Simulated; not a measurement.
Isomers of C₂H₆BN, relaxed with PBE0-D4/def2-TZVP; electronic energies, one conformer each and not always the lowest. Functionals use def2-TZVPP; CBS adds triple-zeta CCSD(T) − MP2 to the MP2 limit of def2-TZVPP and def2-QZVPP.

Order them by energy at frozen-core CCSD(T)/CBS, lowest first. (Best estimate.)
A. `BCN=C`
B. `B/C=N/C`
C. `BNC=C`
D. `[BH3-][N+]#CC`
E. `CN1BC1`
F. `CC1BN1`
G. `[BH3-]C#[N+]C`
H. `C=NBC`

C (0.0 kJ/mol), H (7.4 kJ/mol), F (95.4 kJ/mol), D (100.7 kJ/mol), E (116.2 kJ/mol), G (142.9 kJ/mol), B (175.3 kJ/mol), A (180.2 kJ/mol).

How do MP2/CBS(def2), ωB97M-V, B3LYP, PBE0-D4 place them (kJ/mol, against `BNC=C`)? (Estimate.)

The program gave:
```
         isomer  MP2/CBS(def2)  ωB97M-V  B3LYP  PBE0-D4
      `B/C=N/C`          181.0    177.0  175.7    179.1
       `CN1BC1`          107.8    109.3  120.4    101.8
`[BH3-][N+]#CC`           90.6    100.7   94.1     99.0
        `BCN=C`          185.0    179.2  182.3    182.3
       `CC1BN1`           86.7     88.6  104.8     83.3
`[BH3-]C#[N+]C`          140.0    134.4  129.8    130.9
        `C=NBC`            9.6      3.7   -1.1      1.3
```

B3LYP here is the variant with VWN-RPA as its local correlation; programs differ in this.

Wall times of runs on species here (10 atoms): PBE0-D4/def2-TZVPP single point (8 runs), 1.3 to 3.4 s each; PBE0-D4/def2-TZVP vibrational analysis (8 runs), 56 s to 3.8 min each. They ran on 2 to 4 threads of various AMD EPYC, Arm Neoverse and Intel Xeon processors (where recorded). Some hosts were shared, so the times are rough. The program was a development build.
